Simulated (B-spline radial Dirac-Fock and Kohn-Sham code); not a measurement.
Magnetic form factor of the 5f shell of Am

System: the free americium atom, configuration 1s2 2s2 2p6 3s2 3p6 3d10 4s2 4p6 4d10 4f14 5s2 5p6 5d10 5f5 6s2 6p6 6d2 7s2 (not the ground configuration).

Model: Dirac-Fock densities. Program: a radial finite-basis atomic code. ⟨j_K⟩ is the integral of the 5f radial density with the spherical Bessel function j_K(4πsr), s = sin θ/λ.

```
s (Å⁻¹)     ⟨j0⟩     ⟨j2⟩    ⟨j4⟩    ⟨j6⟩
      0   1.0000   0.0000  0.0000  0.0000
   0.07   0.9394   0.0239  0.0003  0.0000
   0.08   0.9217   0.0307  0.0005  0.0000
    0.1   0.8808   0.0461  0.0011  0.0000
   0.12   0.8337   0.0635  0.0022  0.0001
   0.15   0.7544   0.0914  0.0048  0.0002
   0.17   0.6977   0.1103  0.0074  0.0004
   0.21   0.5809   0.1460  0.0145  0.0011
   0.25   0.4667   0.1759  0.0242  0.0026
    0.3   0.3368   0.2021  0.0389  0.0056
   0.37   0.1901   0.2161  0.0613  0.0123
   0.44   0.0876   0.2075  0.0818  0.0213
   0.53   0.0118   0.1754  0.1006  0.0347
   0.64  -0.0219   0.1238  0.1090  0.0502
   0.77  -0.0192   0.0680  0.1016  0.0629
   0.93   0.0019   0.0222  0.0780  0.0677
   1.12   0.0205  -0.0011  0.0465  0.0608
   1.34   0.0253  -0.0039  0.0191  0.0444
```

Radial moments of the shell: ⟨r²⟩ = 1.743, ⟨r⁴⟩ = 6.112, ⟨r⁶⟩ = 41.80 in powers of bohr.

Values without a named source are computed, but for edge energies of neutral atoms, which are taken from tables.
